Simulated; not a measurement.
The numbers below are computed, except where a source is named.
At51+, 34 electrons, occupied as [Ar] 3d10 4s2 4p4 (the NIST ground configuration).

Level of theory: scalar-relativistic Kohn-Sham, PBE, spin-polarised, spherical densities, finite nucleus; open shells are filled with parallel spins first (spin-orbit coupling, left out, can overturn this in heavy ions); Fermi nuclear charge, rms radius 5.5391 fm (a radial shooting solver on a logarithmic mesh with Libxc functionals).

Energy parts (Ry):
total: -41847.3641
kinetic: 48295.6828
electron-nucleus: -97331.2187
Hartree: 7792.3335
exchange-correlation: -604.1617

Orbitals (lengths in bohr, moments of r in powers of bohr; <r^-3> diverges for s and p1/2; r(90%) holds 90 % of the orbital's charge):
orbital  occ.  eigenvalue (Ry)  r(90%)      <r^2>       <r^4>  <r^-3>
1s up       1        -7248.008  0.0281  0.0003253   2.954e-07       -
1s down     1        -7247.819  0.0281  0.0003253   2.954e-07       -
2s up       1        -1478.421  0.1000   0.004897  0.00004170       -
2s down     1        -1478.320  0.1000   0.004897  0.00004169       -
2p up       3        -1288.231  0.0959   0.004221  0.00003536   34270
2p down     3        -1288.074  0.0959   0.004221  0.00003537   34260
3s up       1        -504.0927   0.239    0.03055    0.001392       -
3s down     1        -503.9349   0.239    0.03054    0.001390       -
3p up       3        -449.6944   0.246    0.03161    0.001542    8378
3p down     3        -449.5147   0.246    0.03158    0.001539    8378
3d up       5        -398.6018   0.230    0.02585    0.001141   998.2
3d down     5        -398.4333   0.229    0.02583    0.001138   998.5
4s up       1        -241.5586   0.460     0.1194     0.01971       -
4s down     1        -240.7559   0.461     0.1194     0.01974       -
4p up       3        -221.1771   0.480     0.1286     0.02317    2858
4p down     1        -220.3762   0.481     0.1288     0.02323    2859
4d up       0        -200.8983   0.483     0.1267     0.02325   336.3
4d down     0        -200.1454   0.484     0.1267     0.02330   337.0
5s up       0        -141.2577   0.760     0.3365      0.1511       -
5s down     0        -140.9238   0.761     0.3372      0.1518       -

The highest occupied level is 4p down at -2998.4 eV. For comparison, the ionisation energy in NIST's Atomic Spectra Database is 2977 eV (theoretical). In exact Kohn-Sham theory the highest level is minus the ionisation energy, but local and semilocal functionals leave it too shallow, through self-interaction and a potential that decays too fast; potentials with the right tail come closer.

Timing: the run behind this took 0.25 s of wall time on one thread (processor not recorded).
